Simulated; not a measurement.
Results of a calculation; reference values are marked as such.
Pb V, 78 electrons, occupied as [Xe] 4f14 5d8 6d2 (not the ground configuration). Code: a radial shooting solver on a logarithmic mesh with Libxc functionals. Model: Dirac Kohn-Sham, PBE, spin-unpolarised, spherical densities, point nucleus; open shells are shared between the two j in proportion to 2j + 1.

Unscreened Slater integrals over Kohn-Sham orbitals (eV). Large and small components are both included.

F0(6d5/2,6d5/2): 7.9658
F2(6d5/2,6d5/2): 4.3853
F4(6d5/2,6d5/2): 3.0209
F0(6d5/2,6d3/2): 8.0345
F2(6d5/2,6d3/2): 4.4211
G2(6d5/2,6d3/2): 4.4158
G4(6d5/2,6d3/2): 3.0410
F0(6d5/2,5d5/2): 9.9752
F2(6d5/2,5d5/2): 2.6156
F4(6d5/2,5d5/2): 1.2159
G0(6d5/2,5d5/2): 0.57399
G2(6d5/2,5d5/2): 0.75912
G4(6d5/2,5d5/2): 0.64266
F0(6d5/2,5d3/2): 10.009
F2(6d5/2,5d3/2): 2.5564
G2(6d5/2,5d3/2): 0.76245
G4(6d5/2,5d3/2): 0.63905
F0(6d3/2,6d3/2): 8.1061
F2(6d3/2,6d3/2): 4.4629
F0(6d3/2,5d5/2): 10.125
F2(6d3/2,5d5/2): 2.6964
G2(6d3/2,5d5/2): 0.75901
G4(6d3/2,5d5/2): 0.64785
F0(6d3/2,5d3/2): 10.159
F2(6d3/2,5d3/2): 2.6338
G0(6d3/2,5d3/2): 0.57442
G2(6d3/2,5d3/2): 0.75777
F0(5d5/2,5d5/2): 20.114
F2(5d5/2,5d5/2): 10.675
F4(5d5/2,5d5/2): 7.1969
F0(5d5/2,5d3/2): 20.385
F2(5d5/2,5d3/2): 10.808
G2(5d5/2,5d3/2): 10.790
G4(5d5/2,5d3/2): 7.2761
F0(5d3/2,5d3/2): 20.670
F2(5d3/2,5d3/2): 10.964

Timing: the calculation behind this took 0.21 s (wall time) on one thread (processor not recorded).
